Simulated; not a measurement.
Isolated molecules relaxed with PBE0-D4/def2-TZVP; ΔE leaves out vibrations. CCSD(T)/CBS is the MP2 limit (def2-TZVPP, def2-QZVPP) plus CCSD(T) − MP2 in def2-TZVPP, frozen cores. This one scheme is used for every species. Functionals use def2-TZVPP. One conformer a species, not always the lowest.

Consider the substitution at a C–Si bond: `CCC([SiH3])Cl` + HCl → `CCC(Cl)Cl` + SiH₄.

| level | ΔE (kJ/mol) |
| --- | --- |
| BHLYP-D4 | 51.0 |
| HF/CBS(def2) | 47.9 |

(1) What does CCSD(T)/CBS give? (An estimate is asked.)

Largest T1 diagnostic among the species: 0.011.

## Answers

(1) Computed: +51.7 kJ/mol. The listed levels differ from it by -0.7, -3.8 kJ/mol.

At CCSD(T), def2-SVP lies −6.0 kJ/mol from the extrapolated value and def2-TZVPP −0.3 kJ/mol. From BLYP to BHLYP (50 % exact exchange), in def2-TZVPP and without D4, ΔE moves by +7.3 kJ/mol. The D4 term adds +3.5 kJ/mol with B3LYP and +2.2 kJ/mol with PBE0; it sums over pairs of atoms, weighted by their polarisabilities, and B3LYP, whose exchange is more repulsive, gets the larger term.

CCSD(T)/CBS has its own doubt, a few kJ/mol and more with outer-core shells, so smaller differences from it don't rank the levels.

B3LYP here is the variant with VWN-RPA as its local correlation; programs differ in this.

Wall-clock times of runs on species here (2 to 14 atoms): PBE0-D4/def2-TZVPP single point (4 runs), 0.2 to 4.3 s each; PBE0-D4/def2-TZVP vibrational analysis (4 runs), 1.5 s to 4 min each. They ran on 2 to 4 threads of Arm Neoverse V1 or Arm Neoverse V2 (where recorded). Some hosts were shared, so the times are rough. The program was a development build.
